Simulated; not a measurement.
The numbers below are computed, except where a source is named.
Ionisation of Md+, [Rn] 5f13 7s1, to Md2+, [Rn] 5f13, under several functionals. Scalar-relativistic Kohn-Sham, spin-unpolarised, spherical densities, finite nucleus; a radial shooting solver on a logarithmic mesh with Libxc functionals.

| functional | E(Md+) (hartree) | Exc (hartree) | IE (eV) | -e(HOMO) (eV) | <r> HOMO (bohr) | IE error (eV) |
|---|---|---|---|---|---|---|
| revPBE | -35608.8271 | -561.4327 | 12.607 | 9.503 | 3.476 | +0.207 |
| AM05 | -35592.1370 | -544.9481 | 12.616 | 9.605 | 3.446 | +0.216 |
| PW91 | -35610.7643 | -563.3250 | 12.802 | 9.681 | 3.453 | +0.402 |
| Wu-Cohen GGA | -35606.1058 | -558.6892 | 12.606 | 9.579 | 3.433 | +0.206 |
| PBEsol | -35599.9766 | -552.6507 | 12.653 | 9.640 | 3.440 | +0.253 |
| exchange-only LDA | -35580.2392 | -532.9147 | 12.061 | 9.020 | 3.483 | -0.339 |
| SCAN | -35613.4123 | -562.1421 | 12.472 | 9.631 | 3.452 | +0.072 |

NIST Atomic Spectra Database: 12.4 eV (semi-empirical). Closest: SCAN. The Delta-SCF values span 0.74 eV, the total energies 33.17 hartree. The highest occupied level is 7s. Spin polarisation and multiplet splitting are left out, so open shells lie too high by an amount that depends on their filling. Spin-orbit splitting is averaged out at the scalar-relativistic level.

Beside tabulated values, note that spin-unpolarised runs miss the spin-polarisation part of the exchange energy of open shells, and scalar-relativistic runs lack spin-orbit coupling.

Time and hardware: 14 timed runs behind this needed 0.2 to 0.84 s of wall time each (median 0.29 s), on one thread (processor not recorded).
